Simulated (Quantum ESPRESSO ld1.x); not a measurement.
The uranium ion U60+, configuration [Ar] 3d10 4s2 4p2.

Calculated with ld1.x of Quantum ESPRESSO 7.5: scalar-relativistic Kohn-Sham, LDA (Slater exchange, Perdew-Zunger correlation), spin-polarised, spherical densities, point nucleus; open shells are filled with parallel spins first.

Energy parts (eV):
part                      energy
total                  -679055.1
kinetic                 812835.9
electron-nucleus      -1594555.9
Hartree                 111236.4
exchange-correlation     -8571.5

Orbitals (lengths in bohr, moments of r in powers of bohr; r(90%) holds 90 % of the orbital's charge):
| orbital | occ. | eigenvalue (eV) | <r^4> | r(90%) | <r^2> | <1/r> |
|---|---|---|---|---|---|---|
| 1s up | 1 | -119646 | 1.954e-07 | 0.0253 | 0.0002615 | 123.0 |
| 1s down | 1 | -119643 | 1.954e-07 | 0.0253 | 0.0002615 | 123.0 |
| 2s up | 1 | -25264.2 | 0.00002656 | 0.0893 | 0.003894 | 29.01 |
| 2s down | 1 | -25262.2 | 0.00002655 | 0.0893 | 0.003894 | 29.01 |
| 2p up | 3 | -21593.3 | 0.00002412 | 0.0871 | 0.003480 | 24.19 |
| 2p down | 3 | -21590.6 | 0.00002412 | 0.0871 | 0.003480 | 24.19 |
| 3s up | 1 | -8871.01 | 0.0008742 | 0.213 | 0.02420 | 10.88 |
| 3s down | 1 | -8868.05 | 0.0008729 | 0.213 | 0.02419 | 10.88 |
| 3p up | 3 | -7840.95 | 0.001013 | 0.222 | 0.02564 | 9.534 |
| 3p down | 3 | -7837.63 | 0.001011 | 0.222 | 0.02562 | 9.537 |
| 3d up | 5 | -6989.73 | 0.0007497 | 0.207 | 0.02101 | 8.849 |
| 3d down | 5 | -6986.75 | 0.0007478 | 0.207 | 0.02099 | 8.851 |
| 4s up | 1 | -4352.66 | 0.01193 | 0.406 | 0.09286 | 5.343 |
| 4s down | 1 | -4339.65 | 0.01192 | 0.406 | 0.09280 | 5.347 |
| 4p up | 2 | -3964.73 | 0.01441 | 0.426 | 0.1015 | 4.833 |
| 4p down | 0 | -3951.56 | 0.01442 | 0.427 | 0.1015 | 4.835 |

The highest occupied level is 4p up at -3964.7 eV. The density falls to 0.001 e/bohr^3 at r = 0.75 bohr. Spin moment in Bohr magnetons: 2.

Cost: the run behind this took 0.67 s of wall time on one thread (processor not recorded).
